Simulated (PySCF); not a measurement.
Species: ZrF4(dme), C4H10F4O2Zr (singlet state).
Cartesian coordinates in Å at the PBE0-D3(BJ)/def2-SVP level; atoms count from 1:
```xyz
21
C4H10F4O2Zr angstrom
Zr    -1.349   -1.348   -0.024
F     -0.974   -0.939    1.844
F     -0.913   -0.945   -1.880
O      1.002   -0.962    0.006
C      1.773   -1.492   -1.062
C      1.311    0.371    0.389
C      0.381    1.330   -0.326
O     -0.966    1.014   -0.006
C     -1.539    1.759    1.056
H      2.837   -1.501   -0.778
H      1.621   -0.922   -1.990
H      1.430   -2.522   -1.219
H      1.166    0.422    1.477
H      2.365    0.594    0.159
H      0.600    2.374   -0.052
H      0.476    1.225   -1.417
H     -1.544    2.829    0.795
H     -1.003    1.592    2.002
H     -2.573    1.408    1.167
F     -3.239   -1.032   -0.014
F     -1.049   -3.240   -0.056
```

The closed-shell ground state was solved at several levels (PySCF, density fitting, gas phase). Atoms past krypton carry effective core potentials; spin–orbit coupling is left out.

| level | basis functions | total energy (Eh) | HOMO (eV) | LUMO (eV) | gap (eV) | dipole (D) |
| --- | --- | --- | --- | --- | --- | --- |
| KT2/pcSseg-1 (def2-TZVP on Zr) | 260 | -765.7564 | -7.25 | -1.39 | 5.86 | 7.37 |
| CAM-B3LYP/def2-SVPD | 332 | -754.9191 | -10.23 | 0.70 | 10.93 | 7.67 |

Estimate the row for PBE0/pcSseg-1 (def2-TZVP on Zr), a basis of 260 functions; the other rows only guide the guess.

Total energy -754.8733 Eh, HOMO -8.72 eV, LUMO -0.25 eV, gap 8.47 eV, dipole 7.69 D.

Over all these levels, which gives the widest orbital gap and which the narrowest?

CAM-B3LYP/def2-SVPD (range-separated hybrid) has the widest, 10.93 eV, and KT2/pcSseg-1 (def2-TZVP on Zr) (GGA) the narrowest, 5.86 eV. Functional and basis both differ between the two, so the spread mixes both effects.

How far do the dipole and the HOMO energy spread over the levels?

The dipole runs from 7.37 to 7.69 D (mean 7.58 D) and the HOMO from -10.23 to -7.25 eV.

Wall-clock times with 21 atoms in the input: PBE0/pcSseg-1 Zr:def2-TZVP NMR shielding, 49 s; KT2/pcSseg-1 Zr:def2-TZVP NMR shielding, 49 s; TDDFT CAM-B3LYP/def2-SVPD, 1.9 min. They ran on 2 threads of AMD EPYC 7B13. Each time covers all that its run computed. The hosts were shared with other jobs, which can slow a run.
